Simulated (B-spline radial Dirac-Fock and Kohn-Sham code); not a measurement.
**Binding energies of Fr⁶⁺**

System: Fr⁶⁺, configuration [Xe] 4f14 5d10 6s2 6p1; nuclear rms radius 5.6951 fm (A = 223).

Level of theory: Dirac-Fock (average of configuration) total-energy differences with a finite nucleus, the Breit interaction including its frequency dependence, and self-energy and vacuum-polarisation corrections; a radial atomic solver. Correlation and solid-state effects are left out. Energies are counted from the vacuum level.

All terms are in eV, carry their sign (relaxation lowers the binding energy) and add up to the binding energy; ⟨r⟩ is the mean radius of the orbital in the initial state.

| subshell | −ε (Koopmans) | relaxation | Gaunt | retardation | QED | binding energy | ⟨r⟩ (bohr) |
| --- | --- | --- | --- | --- | --- | --- | --- |
| K | 101906.3 | -96.91 | -437.00 | 41.70 | -210.11 | 101204.0 | 0.015 |
| L1 | 18857.3 | -57.00 | -51.45 | 3.89 | -33.53 | 18719.2 | 0.061 |
| L2 | 18122.4 | -62.43 | -87.45 | 8.73 | -1.76 | 17979.5 | 0.050 |
| L3 | 15209.4 | -57.35 | -56.93 | 13.13 | -4.08 | 15104.2 | 0.060 |
| M1 | 4780.9 | -30.86 | -9.82 | 0.71 | -7.87 | 4733.0 | 0.160 |
| M2 | 4449.1 | -32.31 | -16.94 | 1.41 | -0.63 | 4400.6 | 0.151 |
| M3 | 3780.5 | -29.52 | -10.58 | 2.59 | -1.06 | 3741.9 | 0.168 |
| M4 | 3249.5 | -32.99 | -7.50 | 0.71 | 0.58 | 3210.4 | 0.145 |
| M5 | 3111.4 | -32.04 | -5.19 | 0.78 | 0.23 | 3075.2 | 0.151 |
| N1 | 1251.1 | -12.37 | -2.12 | 0.15 | -2.03 | 1234.7 | 0.350 |
| N2 | 1103.2 | -12.46 | -3.77 | 0.30 | -0.11 | 1087.2 | 0.350 |
| N3 | 931.9 | -10.97 | -2.10 | 0.59 | -0.22 | 919.2 | 0.383 |
| N4 | 693.2 | -11.08 | -1.10 | 0.09 | 0.17 | 681.3 | 0.384 |
| N5 | 661.0 | -10.62 | -0.57 | 0.11 | 0.09 | 650.0 | 0.394 |
| N6 | 347.4 | -11.09 | 0.20 | -0.09 | 0.15 | 336.6 | 0.393 |
| N7 | 339.6 | -10.84 | 0.43 | -0.08 | 0.12 | 329.2 | 0.399 |
| O1 | 317.5 | -3.11 | -0.40 | 0.02 | -0.45 | 313.6 | 0.755 |
| O2 | 260.8 | -2.91 | -0.70 | 0.05 | 0.00 | 257.2 | 0.795 |
| O3 | 224.0 | -2.37 | -0.34 | 0.11 | -0.02 | 221.4 | 0.871 |
| O4 | 138.6 | -1.87 | -0.08 | 0.00 | 0.05 | 136.7 | 0.998 |
| O5 | 133.4 | -1.72 | 0.00 | 0.00 | 0.03 | 131.7 | 1.028 |
| P1 | 94.39 | -0.36 | -0.08 | 0.00 | -0.10 | 93.86 | 1.649 |
| P2,3 | 75.40 | -0.20 | -0.09 | 0.02 | 0.00 | 75.14 | 1.963 |

For the deepest level, K (1s), the Breit terms make up -0.391 % of the binding energy, QED -0.208 % and orbital relaxation -0.096 %.

Spin-orbit splittings: 2p 2875.3 eV, 3p 658.7 eV, 3d 135.2 eV, 4p 168.0 eV, 4d 31.24 eV, 4f 7.36 eV, 5p 35.85 eV, 5d 5.06 eV.

Going to the tabulated ground configuration of the next ion removes an electron from P2,3 (6p), computed at 75.14 eV. NIST lists 80 ± 2 eV as the ionisation energy of this species (theoretical), +4.86 eV from the computed value. Where a p, d or f shell is open in either ion the computed value averages over both j values and all terms, while the table refers to the lowest levels; that difference holds spin-orbit splitting (largest in heavy or highly charged ions), term energies where several electrons share open shells, and correlation, and it can reach 10 % or more.
